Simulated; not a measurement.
Cf XVIII, configuration [Hg] 5f1. All-electron calculation, non-relativistic Kohn-Sham, revTPSS, spin-polarised, spherical densities, point nucleus; open shells are filled with parallel spins first (spin-orbit coupling, left out, can overturn this in heavy ions); meta-GGA in the generalised Kohn-Sham scheme; relativity is left out, which matters for an element this heavy. Program: a radial shooting solver on a logarithmic mesh with Libxc functionals.

Local quantities along the radius. ELF = 1/(1 + alpha^2) is the electron localisation function; alpha = (tau - tau_W)/tau_unif compares the Pauli kinetic energy density with that of the uniform gas (summed over spins).

```
   r/bohr * ELF (the largest magnitude, 0.999, reaches the edge; | marks zero)
 0.000784 |                                                      *
 0.001046 |                                                      *
 0.001384 |                                                      *
 0.001831 |                                                      *
 0.002442 |                                                      *
  0.00323 |                                                      *
 0.004309 |                                                      *
 0.005701 |                                                      *
 0.007604 |                                                     *
  0.01006 |                                                  *
  0.01331 |                                         *
  0.01775 |                       *
  0.02349 |                  *
  0.03133 |                           *
  0.04146 |                                     *
  0.05529 |                                 *
  0.07316 |                     *
   0.0968 |                           *
   0.1291 |                                    *
   0.1708 |                      *
   0.2278 |                       *
   0.3015 |                                       *
   0.4021 |                         *
    0.532 |                 *
   0.7039 |                                       *
   0.9388 |                           *
    1.242 |            *
    1.657 |                  *
    2.192 |             *
    2.924 |*
```

On this mesh the ELF has minima near r = 0.023, 0.073, 0.20, 0.46, 1.2 bohr, which separate the shells, and maxima near 0.041 (0.70), 0.13 (0.67), 0.30 (0.72), 0.70 (0.73), 1.9 (0.36).

Self-consistent cycle (total energy in hartree, residual of the potential): 1: -29591.13654, 6e+01; 2: -29685.78357, 3e+01; 3: -29732.35793, 2e+00; 4: -29732.59166, 1e+00; 5: -29732.67290, 5e-02; 6: -29732.67314, 8e-03; 7: -29732.67314, 7e-03; 8: -29732.67314, 2e-04; 9: -29732.67314, 1e-04; 10: -29732.67314, 5e-05; 11: -29732.67314, 1e-06.

The calculation behind this needed 0.23 s on one thread (processor not recorded).
